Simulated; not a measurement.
Input: A basis named .json is the Basis Set Exchange file of that set.

Input:
```yaml
crystal:
  periodic: [false, false, false]
  atoms:
    - {symbol: C, position_ang: [0.55798013, -0.80249177, 0.02841444]}
    - {symbol: C, position_ang: [-0.70200109, -0.40341838, 0.06593373]}
    - {symbol: F, position_ang: [-1.74277738, -1.28535688, 0.18411089]}
    - {symbol: F, position_ang: [-1.29708299, 0.83279059, 0.00825950]}
    - {symbol: Cl, position_ang: [1.66016877, 0.66520926, -0.13514250]}
basis:
  gaussian:
    orbitals: aug-cc-pV_D+d_Z.json
total_charge: -1
magnetization: {spin_polarized: false}
correlation: {method: ccsd_t, electrons: outside_noble_gas}
output: {forces: true}
```

**Question.** What final total energy does it print?

**Answer.** -734.96903 Eh (CCSD(T)/aug-cc-pV(D+d)Z). The basis has 124 functions. The run takes around 4 core-minutes (rough).
